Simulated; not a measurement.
`C[CH2][Zn][CH3]` + `CNC` → `[CH3][Zn][N](C)C` + `CC`  (ligand exchange at a Zn–C bond)

Program: an electronic-structure code. Geometries: PBE0-D4/def2-TZVP. ΔE: electronic, gas phase. CBS: MP2 limit from def2 TZ/QZ plus the TZ coupled-cluster correction, frozen cores. This one scheme is used for every species. DFT in def2-TZVPP. HSE06 is defined as in plane-wave codes. Scalar relativity is left out up to krypton. One conformer a species, not always the lowest.

(1) Is it downhill or uphill in electronic energy at CCSD(T)/CBS, and by how much? (An estimate is asked.)

(2) What do these levels give: LDA (SPW92), PBE-D4, r2SCAN, PBE0, HSE06, MP2/CBS(def2)? (An estimate is asked.)

Largest T1 diagnostic among the species: 0.014.

## Answers

(1) The program gave: Downhill: ΔE = -43.2 kJ/mol.

(2) Computed: LDA (SPW92) -43.7, PBE-D4 -40.5, r2SCAN -44.4, PBE0 -38.1, HSE06 -38.2, MP2/CBS(def2) -45.4 kJ/mol.

Leaving LDA and LC-ωPBE aside and taking each functional with its dispersion term where it has one, the values, not all of them listed here, spread over 6.1 kJ/mol, from BLYP-D4 to HSE06-D4. LDA lies −5.0 kJ/mol from PBE without D4.

Wall-clock times of runs on species here: PBE0-D4/def2-TZVP vibrational analysis (4 runs), 20 s to 2.3 min each. They ran on 2 threads of AMD EPYC 7R13 (where recorded), plus one NVIDIA H100 GPU for 2 of the runs. Some shared hosts and GPUs; development build.
